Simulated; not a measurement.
Consider the isomerisation: `C[O][AlH][CH2]F` → `C[CH2][Al]([OH])[F]`.

Computed with an electronic-structure code on PBE0-D4/def2-TZVP structures; ΔE is electronic, products minus reactants. CCSD(T)/CBS is the MP2 limit (def2-TZVPP, def2-QZVPP) plus CCSD(T) − MP2 in def2-TZVPP, frozen cores. DFT in def2-TZVPP. B3LYP here is the variant with VWN-RPA as its local correlation; programs differ in this. One conformer a species, not always the lowest.

`C[O][AlH][CH2]F`:

Z-matrix (Å, degrees):
```
C
O 1 1.399
H 1 1.095 2 112.4
H 1 1.095 2 109.9 3 -120.8
H 1 1.095 2 109.8 3 120.8
Al 2 1.678 1 138.0 3 0.2
C 6 1.983 2 120.8 1 0.0
H 6 1.579 2 117.6 1 -180.0
F 7 1.401 6 111.6 2 0.1
H 7 1.098 6 112.1 2 120.7
H 7 1.098 6 112.1 2 -120.6
```

`C[CH2][Al]([OH])[F]`:

Z-matrix (Å, degrees):
```
C
C 1 1.529
H 1 1.092 2 111.7
H 1 1.092 2 111.7 3 119.3
H 1 1.094 2 111.6 3 -120.3
Al 2 1.940 1 115.7 3 -59.6
H 2 1.097 1 110.5 3 177.9
H 2 1.097 1 110.5 3 62.9
F 6 1.654 2 120.6 1 -179.7
O 6 1.690 2 120.8 1 0.4
H 10 0.956 6 124.0 2 179.9
```

Q: Is it downhill or uphill in electronic energy at CCSD(T)/CBS, and by how much? (Best estimate.)

A: Computed: Downhill: ΔE = -86.7 kcal/mol.

Q: What do these levels give: PBE0-D4, ωB97X-V, B2PLYP, PBE, r2SCAN, PBE0, B3LYP, HF/def2-TZVPP, SCS-MP2/def2-TZVPP, CCSD/def2-TZVPP, CCSD(T)/def2-TZVPP, HF/CBS(def2)? (An estimate is asked.)

A: The calculation gave: PBE0-D4 -82.8, ωB97X-V -81.4, B2PLYP -84.3, PBE -80.8, r2SCAN -84.3, PBE0 -82.7, B3LYP -81.3, HF/def2-TZVPP -80.8, SCS-MP2/def2-TZVPP -86.4, CCSD/def2-TZVPP -85.3, CCSD(T)/def2-TZVPP -85.4, HF/CBS(def2) -81.2 kcal/mol.

Largest T1 diagnostic among the species: 0.012.

In def2-TZVPP, CCSD(T) changes the Hartree–Fock value by −4.6 kcal/mol (the triples alone add −0.1 kcal/mol) and MP2 changes it by −9.1 kcal/mol. From PBE to PBE0 (25 % exact exchange), in def2-TZVPP and without D4, ΔE moves by −1.9 kcal/mol.

Wall-clock times of runs on species here (11 atoms): PBE0-D4/def2-TZVPP single point (2 runs), 2 to 4.3 s each; wB97X-V/def2-TZVPP single point (2 runs), 6 to 12 s each; MP2/def2-QZVPP single point (2 runs), 16 to 31 s each; PBE0-D4/def2-TZVP relaxation (2 runs), 32 to 62 s each; PBE0-D4/def2-TZVP vibrational analysis, 1.8 min; CCSD(T)/def2-TZVPP single point (2 runs), 1.9 to 3.8 min each. They ran on 4 threads of Arm Neoverse N1 or Arm Neoverse V2. The hosts were shared, and the program was a development build.
